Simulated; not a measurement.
Species: Fm. Configuration: [Rn] 5f12 7s1 6d1 (not the ground configuration). All-electron calculation, scalar-relativistic Kohn-Sham, PBE, spin-unpolarised, spherical densities, finite nucleus; Fermi nuclear charge, rms radius 5.89 fm (estimated from 0.836 A^(1/3) + 0.57 fm). Program: a radial shooting solver on a logarithmic mesh with Libxc functionals.

Local quantities along the radius. ELF = 1/(1 + alpha^2) is the electron localisation function; alpha = (tau - tau_W)/tau_unif compares the Pauli kinetic energy density with that of the uniform gas; 4 pi r^2 rho is in e/bohr; -r V(r) is the screened charge that the Kohn-Sham potential presents (atomic units). tau is taken from the large components.

| r (bohr) | ELF | alpha | 4 pi r^2 rho | -r V(r) |
|---|---|---|---|---|
| 0.00115 | 1.000 | 0.02151 | 40.78 | 99.19 |
| 0.001596 | 0.999 | 0.02732 | 58.44 | 98.84 |
| 0.002233 | 0.999 | 0.03730 | 81.30 | 98.35 |
| 0.0031 | 0.997 | 0.05502 | 106.7 | 97.70 |
| 0.004304 | 0.992 | 0.09051 | 130.7 | 96.83 |
| 0.006023 | 0.971 | 0.1734 | 146.6 | 95.63 |
| 0.008361 | 0.876 | 0.3769 | 147.2 | 94.09 |
| 0.0117 | 0.569 | 0.8703 | 135.0 | 92.01 |
| 0.01624 | 0.339 | 1.397 | 129.7 | 89.38 |
| 0.02273 | 0.477 | 1.048 | 154.3 | 85.97 |
| 0.03155 | 0.722 | 0.6202 | 193.9 | 81.81 |
| 0.04415 | 0.678 | 0.6894 | 194.1 | 76.52 |
| 0.06129 | 0.372 | 1.300 | 161.7 | 70.28 |
| 0.08576 | 0.525 | 0.9521 | 180.4 | 62.92 |
| 0.119 | 0.691 | 0.6689 | 190.4 | 54.83 |
| 0.1666 | 0.342 | 1.388 | 132.0 | 45.80 |
| 0.2313 | 0.584 | 0.8436 | 143.0 | 36.88 |
| 0.321 | 0.664 | 0.7119 | 119.2 | 28.34 |
| 0.4492 | 0.292 | 1.556 | 56.85 | 20.58 |
| 0.6236 | 0.623 | 0.7774 | 51.13 | 14.20 |
| 0.8727 | 0.505 | 0.9897 | 33.42 | 8.797 |
| 1.211 | 0.464 | 1.075 | 18.17 | 5.179 |
| 1.695 | 0.492 | 1.015 | 8.501 | 2.950 |
| 2.353 | 0.223 | 1.864 | 2.696 | 1.717 |
| 3.293 | 0.092 | 3.137 | 0.8316 | 1.073 |
| 4.571 | 0.142 | 2.456 | 0.3691 | 0.7892 |
| 6.397 | 0.046 | 4.556 | 0.1279 | 0.5535 |
| 8.88 | 0.006 | 12.58 | 0.03291 | 0.4065 |
| 12.43 | 0.001 | 32.27 | 0.006163 | 0.2909 |
| 17.25 | 0.000 | 112.7 | 0.0006555 | 0.1678 |

On this mesh the ELF has minima near r = 0.016, 0.061, 0.17, 0.45, 1.0 bohr, which separate the shells, and maxima near 0.037 (0.75), 0.12 (0.69), 0.27 (0.71), 0.62 (0.62), 1.4 (0.51), 4.6 (0.14).

Cost: the run behind this took 0.2 s of wall time on one thread of Arm Neoverse V2. The host was shared, so the time is rough.
